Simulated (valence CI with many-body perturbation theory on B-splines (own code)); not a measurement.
**E1 transitions of Lv CI**

Computed by valence CI with perturbative core correlation (CI+MBPT): six valence electrons over a frozen Dirac-Fock core [Ne], a basis of 9 s, 9 p, 8 d, 6 f, 3 g, 1 h functions for each j, with the one-electron correlation potential Σ1 (screened to all orders), the two-electron term Σ2, the three-electron term Σ3, Breit, model QED; selected single and double excitations, second order for the rest, scaled by the run's own slope (own B-spline code, finite nucleus).

The last digits are not significant, and no measured levels were compared; by estimate large intervals hold to a few tenths of a per cent, small ones and those within an open d or f shell to about a per cent. Among the levels kept, up to 1800 cm⁻¹ of a level comes from second order outside the variational space, and about a tenth of that is noise between levels of different J, which matters for small intervals. The start configuration was taken from a lighter ion of the sequence.

Lines 1 to 50 of 194 in falling wavelength, among levels below 4588.9 eV, chosen from the strongest by gf and those to the six lowest levels. Wavelengths and rates use the calculated energies. Electric multipoles are in the length gauge with retardation, E1 and E2 with the static RPA response of the core. Weak lines are less certain than strong ones. Lines between different terms over intervals too small for the method are left out, as are lines whose strength nearly cancels. The highest levels of a list are the least certain.

Levels are named by their leading jj configuration (3d3/2^4 stands for four electrons in 3d with j = 3/2), which in mixed levels can hold well under half, so a name can repeat and another be missing. Letters in brackets count levels of one name in rising energy.

```tsv
λ vac (nm)	Upper	Lower	A (s⁻¹)	log gf	Branch %
4.867	(3s 3p1/2^2 3p3/2^2 3d3/2) J=2 [a]	(3s^2 3p1/2 3p3/2^2 3d3/2) J=2 [c]	1.39e+09	-2.61	0.0
4.631	(3s 3p1/2^2 3p3/2^2 3d3/2) J=1 [b]	(3s^2 3p1/2 3p3/2^2 3d3/2) J=1 [d]	2.74e+09	-2.58	0.0
4.562	(3s 3p1/2^2 3p3/2^2 3d3/2) J=3 [a]	(3s^2 3p1/2 3p3/2^2 3d3/2) J=2 [c]	7.76e+09	-1.77	0.0
4.487	(3s^2 3p1/2 3p3/2 3d3/2^2) J=2 [a]	(3s^2 3p1/2 3p3/2^2 3d3/2) J=1 [d]	1.27e+09	-2.72	0.0
4.271	(3s 3p1/2^2 3p3/2^2 3d3/2) J=3 [a]	(3s^2 3p1/2 3p3/2^2 3d3/2) J=3 [b]	1.74e+09	-2.48	0.0
4.257	(3s 3p1/2^2 3p3/2^2 3d3/2) J=1 [b]	(3s^2 3p1/2 3p3/2^2 3d3/2) J=1 [c]	3.37e+09	-2.56	0.0
4.191	(3s 3p1/2^2 3p3/2^2 3d3/2) J=4	(3s^2 3p1/2 3p3/2^2 3d3/2) J=3 [b]	2.02e+10	-1.32	0.0
4.129	(3s 3p1/2^2 3p3/2^2 3d3/2) J=2 [b]	(3s^2 3p1/2 3p3/2^2 3d3/2) J=1 [d]	8.76e+09	-1.95	0.0
4.067	(3s 3p1/2^2 3p3/2^2 3d3/2) J=1 [b]	(3s^2 3p1/2 3p3/2^2 3d3/2) J=2 [c]	2.53e+09	-2.72	0.0
3.985	(3s 3p1/2^2 3p3/2^2 3d3/2) J=0	(3s^2 3p1/2 3p3/2^2 3d3/2) J=1 [c]	1.27e+10	-2.52	0.0
3.955	(3s^2 3p1/2 3p3/2 3d3/2^2) J=2 [a]	(3s^2 3p1/2 3p3/2^2 3d3/2) J=2 [c]	1.69e+09	-2.70	0.0
3.863	(3s 3p1/2^2 3p3/2^2 3d3/2) J=3 [a]	(3s^2 3p1/2 3p3/2^2 3d3/2) J=2 [b]	1.21e+09	-2.72	0.0
3.829	(3s 3p1/2^2 3p3/2^2 3d3/2) J=2 [b]	(3s^2 3p1/2 3p3/2^2 3d3/2) J=1 [c]	1.66e+10	-1.74	0.0
3.814	(3s 3p1/2^2 3p3/2^2 3d3/2) J=3 [b]	(3s^2 3p1/2 3p3/2^2 3d3/2) J=2 [c]	2.02e+09	-2.51	0.0
3.734	(3s^2 3p1/2 3p3/2 3d3/2^2) J=2 [a]	(3s^2 3p1/2 3p3/2^2 3d3/2) J=3 [b]	3.10e+09	-2.49	0.0
3.674	(3s 3p1/2^2 3p3/2^2 3d3/2) J=2 [b]	(3s^2 3p1/2 3p3/2^2 3d3/2) J=2 [c]	8.33e+09	-2.07	0.0
3.639	(3s 3p1/2^2 3p3/2^2 3d3/2) J=2 [c]	(3s^2 3p1/2 3p3/2^2 3d3/2) J=1 [d]	1.57e+10	-1.81	0.0
3.623	(3s 3p1/2^2 3p3/2^2 3d3/2) J=2 [a]	(3s^2 3p1/2 3p3/2^2 3d3/2) J=3 [a]	7.23e+09	-2.15	0.0
3.616	(3s 3p1/2^2 3p3/2^2 3d3/2) J=2 [a]	(3s^2 3p1/2 3p3/2^2 3d3/2) J=1 [b]	1.92e+09	-2.73	0.0
3.608	(3s 3p1/2^2 3p3/2^2 3d3/2) J=3 [b]	(3s^2 3p1/2 3p3/2^2 3d3/2) J=3 [b]	1.19e+10	-1.79	0.0
3.580	(3s 3p1/2^2 3p3/2^3) J=2	(3s^2 3p1/2 3p3/2^3) J=2	3.03e+10	-1.54	0.0
3.553	(3s 3p1/2^2 3p3/2^2 3d3/2) J=1 [a]	(3s^2 3p1/2 3p3/2^2 3d3/2) J=1 [b]	2.64e+10	-1.82	0.1
3.530	(3s 3p1/2^2 3p3/2^2 3d3/2) J=3 [a]	(3s^2 3p1/2 3p3/2^2 3d3/2) J=4	5.80e+09	-2.12	0.0
3.508	(3s 3p1/2^2 3p3/2^2 3d3/2) J=2 [a]	(3s^2 3p1/2 3p3/2^2 3d3/2) J=2 [a]	3.60e+10	-1.48	0.1
3.502	(3s 3p1/2^2 3p3/2^2 3d3/2) J=1 [b]	(3s^2 3p1/2 3p3/2^2 3d3/2) J=2 [b]	8.55e+09	-2.33	0.0
3.483	(3s 3p1/2^2 3p3/2^2 3d3/2) J=1 [a]	(3s^2 3p1/2 3p3/2^2 3d3/2) J=0	1.65e+10	-2.05	0.0
3.475	(3s 3p1/2^2 3p3/2^2 3d3/2) J=4	(3s^2 3p1/2 3p3/2^2 3d3/2) J=4	3.62e+10	-1.23	0.1
3.462	(3s^2 3p1/2 3p3/2 3d3/2^2) J=1 [a]	(3s^2 3p1/2 3p3/2^2 3d3/2) J=1 [c]	2.28e+10	-1.91	0.0
3.453	(3s 3p1/2^2 3p3/2^3) J=2	(3s^2 3p1/2 3p3/2^3) J=1	4.96e+10	-1.35	0.1
3.452	(3s 3p1/2^2 3p3/2^2 3d3/2) J=3 [a]	(3s^2 3p1/2 3p3/2^2 3d3/2) J=3 [a]	3.92e+10	-1.31	0.1
3.449	(3s 3p1/2^2 3p3/2^2 3d3/2) J=1 [a]	(3s^2 3p1/2 3p3/2^2 3d3/2) J=2 [a]	1.99e+10	-1.97	0.1
3.446	(3s^2 3p1/2 3p3/2 3d3/2^2) J=3	(3s^2 3p1/2 3p3/2^2 3d3/2) J=2 [c]	2.87e+09	-2.45	0.0
3.419	(3s^2 3p1/2 3p3/2 3d3/2^2) J=2 [a]	(3s^2 3p1/2 3p3/2^2 3d3/2) J=2 [b]	9.92e+09	-2.06	0.0
3.399	(3s 3p1/2^2 3p3/2^2 3d3/2) J=4	(3s^2 3p1/2 3p3/2^2 3d3/2) J=3 [a]	1.87e+10	-1.54	0.0
3.347	(3s 3p1/2^2 3p3/2^2 3d3/2) J=3 [a]	(3s^2 3p1/2 3p3/2^2 3d3/2) J=2 [a]	2.81e+10	-1.48	0.1
3.335	(3s 3p1/2^2 3p3/2^2 3d3/2) J=2 [a]	(3s^2 3p1/2 3p3/2^2 3d3/2) J=1 [a]	4.30e+10	-1.45	0.1
3.335	(3s^2 3p1/2 3p3/2 3d3/2^2) J=1 [a]	(3s^2 3p1/2 3p3/2^2 3d3/2) J=2 [c]	1.32e+10	-2.18	0.0
3.327	(3s^2 3p1/2 3p3/2^2 3d3/2) J=1 [a]	(3s^2 3p1/2 3p3/2^3) J=2	4.10e+10	-1.69	0.1
3.313	(3s 3p1/2^2 3p3/2^2 3d3/2) J=3 [b]	(3s^2 3p1/2 3p3/2^2 3d3/2) J=2 [b]	4.64e+09	-2.27	0.0
3.305	(3s 3p1/2^2 3p3/2^2 3d3/2) J=1 [c]	(3s^2 3p1/2 3p3/2^2 3d3/2) J=2 [b]	9.05e+10	-1.35	0.2
3.282	(3s 3p1/2^2 3p3/2^2 3d3/2) J=1 [a]	(3s^2 3p1/2 3p3/2^2 3d3/2) J=1 [a]	9.15e+09	-2.35	0.0
3.281	(3s 3p1/2^2 3p3/2^2 3d3/2) J=2 [c]	(3s^2 3p1/2 3p3/2^2 3d3/2) J=2 [c]	2.99e+10	-1.62	0.0
3.277	(3s^2 3p1/2 3p3/2 3d3/2^2) J=3	(3s^2 3p1/2 3p3/2^2 3d3/2) J=3 [b]	2.06e+10	-1.63	0.0
3.272	(3s^2 3p1/2 3p3/2 3d3/2^2) J=4	(3s^2 3p1/2 3p3/2^2 3d3/2) J=3 [b]	1.06e+10	-1.81	0.0
3.217	(3s^2 3p1/2 3p3/2^2 3d3/2) J=1 [a]	(3s^2 3p1/2 3p3/2^3) J=1	2.53e+10	-1.93	0.0
3.207	(3s 3p1/2^2 3p3/2^2 3d3/2) J=2 [b]	(3s^2 3p1/2 3p3/2^2 3d3/2) J=2 [b]	5.91e+10	-1.34	0.1
3.172	(3s^2 3p1/2 3p3/2^2 3d3/2) J=2 [a]	(3s^2 3p1/2 3p3/2^3) J=2	1.51e+10	-1.94	1.7
3.155	(3s 3p1/2^2 3p3/2^2 3d3/2) J=1 [b]	(3s^2 3p1/2 3p3/2^2 3d3/2) J=1 [b]	2.93e+10	-1.88	0.0
3.128	(3s 3p1/2^2 3p3/2^2 3d3/2) J=2 [c]	(3s^2 3p1/2 3p3/2^2 3d3/2) J=3 [b]	1.70e+10	-1.91	0.0
3.099	(3s 3p1/2^2 3p3/2^2 3d3/2) J=1 [b]	(3s^2 3p1/2 3p3/2^2 3d3/2) J=0	3.53e+10	-1.82	0.0
```

Timing: the calculation behind this took 7.2 min on one thread of Intel Xeon at 2.3 GHz. The host was shared with other jobs, which can slow a run.
